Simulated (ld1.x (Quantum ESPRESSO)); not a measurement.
## Transferability test, PAW potential for Ag

Ag (Z = 47), PAW, made with ld1.x (Quantum ESPRESSO) 7.5 (PBEsol, scalar-relativistic). Core [Kr], reference 4d10 5s1 5p0. Waves: 5s (bound): rcut 2.65, rcutus 2.85 bohr; 5s channel at 0.85 Ry: rcut 2.65, rcutus 2.85 bohr; 5p (bound, empty): rcut 2.90, rcutus 3.90 bohr; 5p channel at 4.7 Ry: rcut 2.90, rcutus 3.90 bohr; 4d (bound): rcut 1.05, rcutus 1.30 bohr; 4d channel at 0.15 Ry: rcut 1.05, rcutus 1.30 bohr; 4f channel at -0.05 Ry: rcut 2.25, rcutus 3.10 bohr; 4f channel at 1.95 Ry: rcut 2.25, rcutus 3.10 bohr. Local part: all-electron potential smoothed inside 3.25 bohr (lloc = -2). Core correction: Bessel-smoothed model core inside 0.95 bohr. Augmentation charge: PSQ, inside the norm-conserving radii.

Energies are relative to the spin-unpolarised reference configuration 4d10 5s1 5p0; without spin polarisation the order of configurations can differ from experiment.

```json
{"valence configuration": "4d10 5s0 5p0", "charge": "+1", "ΔE all-electron (eV)": "7.745", "error AE − PS (meV)": "-4.2"}
{"valence configuration": "4d9 5s0 5p0", "charge": "+2", "ΔE all-electron (eV)": "29.859", "error AE − PS (meV)": "-61"}
{"valence configuration": "4d8 5s0 5p0", "charge": "+3", "ΔE all-electron (eV)": "66.041", "error AE − PS (meV)": "-387"}
{"valence configuration": "4d10 5s0 5p1", "charge": "0", "ΔE all-electron (eV)": "3.929", "error AE − PS (meV)": "+0.4"}
{"valence configuration": "4d9 5s1 5p1", "charge": "0", "ΔE all-electron (eV)": "8.607", "error AE − PS (meV)": "-36"}
{"valence configuration": "4d9 5s1 5p0", "charge": "+1", "ΔE all-electron (eV)": "13.164", "error AE − PS (meV)": "-46"}
{"valence configuration": "4d7 5s0 5p0", "charge": "+4", "ΔE all-electron (eV)": "117.735", "error AE − PS (meV)": "-1209"}
```

Levels in the configuration 4d9 5s1 5p0:

| level | all-electron (eV) | pseudo (eV) |
| --- | --- | --- |
| 4d | -19.256 | -19.369 |
| 5s | -12.786 | -12.790 |

Run time: the calculation behind this took 2.8 s of wall time on one thread (processor not recorded).
